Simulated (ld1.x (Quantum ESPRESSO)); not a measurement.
# Building the PAW potential for titanium (Ti) (PW91, fully relativistic).

titanium (Ti), PAW, made with ld1.x (Quantum ESPRESSO) 7.5 (PW91, fully relativistic). Core [Ar], reference 3d2 4s2 4p0. Waves: 4s (bound): rcut 2.90, rcutus 3.20 bohr; 4s channel at 1.65 Ry: rcut 2.90, rcutus 3.20 bohr; 4p (bound, empty): rcut 4.00, rcutus 4.65 bohr; 4p channel at 4.05 Ry: rcut 4.00, rcutus 4.65 bohr; 3d (bound): rcut 1.35, rcutus 1.70 bohr; 3d channel at 1.15 Ry: rcut 1.35, rcutus 1.70 bohr. Local part: all-electron potential smoothed inside 4.25 bohr (lloc = -1). Core correction: a·sin(br)/r model core inside 1.55 bohr. Augmentation charge: PSQ, inside the norm-conserving radii.

Open shells are filled in proportion to 2j + 1 (rel_dist='average').

All-electron outer shells of the reference configuration (PW91, scalar-relativistic, ld1.x):

```csv
shell,level (eV),outermost node (bohr),outermost maximum (bohr)
3s,-62.64,0.40,0.87
3p,-38.90,0.37,0.90
4s,-4.51,1.24,2.92
3d,-4.32,–,0.98
4p,-1.50,1.39,3.80
```

Calculated quality:

```json
{
 "Largest excitation error": "-713 meV (all-electron minus pseudo) for 3d1 4s0 4p0, out of 7 test configurations",
 "Density cutoff estimated by the generator": "232 Ry"
}
```

The ghost test of this file was not conclusive.

Generation and tests took about 2.1 s on one core of a shared server CPU.
